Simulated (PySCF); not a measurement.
## A series of derivatives of CC([SiH3])C(=S)CF

Parent skeleton `[CH3:1][CH:2]([SiH3:3])[C:4](=[S:5])[CH2:6][F:7]`; one hydrogen on atom 2 is replaced by X. Hydrogens on one atom are averaged.

Theory: geometry from GFN2-xTB, shielding tensors at PBE0/pcSseg-1 (GIAO), in PySCF 2.14 (isolated molecule, one computed conformer, averaged over atoms made equivalent by symmetry, fast rotation or ring inversion, no relativistic terms).

δ = σ(ref) − σ, references computed at the same level: $^{13}$C (σref 186.93) and $^{29}$Si (σref 349.16) and $^{1}$H (σref 31.72) against TMS; $^{33}$S (σref 503.73) against CS2; $^{19}$F (σref 170.95) against CFCl3.

(1) Give δ (ppm) for X = allyl, CHF2, vinyl, CH3, propynyl, SCH3, cPr, C2H5, CH2F.

(2) Which position responds most, and to which substituents?

Answers

(1) 
| X | SMILES | C1 | C2 | Si3 | C4 | S5 | C6 | F7 | H(C1) | H(Si3) |
| --- | --- | --- | --- | --- | --- | --- | --- | --- | --- | --- |
| allyl | C=CC[C@](C)([SiH3])C(=S)CF | 30.2 | 61.2 | -29.9 | 274.8 | 892.9 | 96.3 | -212.7 | 1.79 | 4.07 |
| CHF2 | C[C@]([SiH3])(C(=S)CF)C(F)F | 20.2 | 65.6 | -34.9 | 267.9 | 962.8 | 96.1 | -215.0 | 1.90 | 4.11 |
| vinyl | C=C[C@@](C)([SiH3])C(=S)CF | 25.2 | 68.1 | -24.1 | 268.1 | 900.6 | 95.9 | -212.1 | 1.91 | 4.13 |
| CH3 | CC(C)([SiH3])C(=S)CF | 27.9 | 57.2 | -27.2 | 275.9 | 917.5 | 96.3 | -211.9 | 1.80 | 4.06 |
| propynyl | CC#C[C@](C)([SiH3])C(=S)CF | 30.6 | 51.4 | -25.1 | 274.0 | 886.4 | 96.9 | -213.7 | 1.90 | 4.20 |
| SCH3 | CS[C@@](C)([SiH3])C(=S)CF | 30.4 | 53.8 | -42.5 | 275.9 | 1011.9 | 95.8 | -221.1 | 1.83 | 4.12 |
| cPr | C[C@]([SiH3])(C(=S)CF)C1CC1 | 22.5 | 59.3 | -28.7 | 277.7 | 911.4 | 96.6 | -211.4 | 1.36 | 4.14 |
| C2H5 | CC[C@@](C)([SiH3])C(=S)CF | 29.2 | 61.6 | -30.2 | 275.7 | 921.1 | 96.1 | -213.9 | 1.63 | 4.03 |
| CH2F | C[C@]([SiH3])(CF)C(=S)CF | 27.4 | 61.8 | -39.7 | 273.3 | 969.3 | 96.4 | -211.8 | 1.96 | 3.93 |

(2) S5: from 886.4 ppm with propynyl to 1011.9 ppm with SCH3.

Unscaled 19F shifts against computed CFCl3 carry errors that often reach 10 to 50 ppm.

Timing: 9 timed runs behind this (PBE0/pcSseg-1 NMR shielding; inputs of 19 to 23 atoms) took 57 s to 1.8 min of wall time each (median 72 s), on one thread of Arm Neoverse N1 or Arm Neoverse V1. The hosts were shared, so the times are rough.
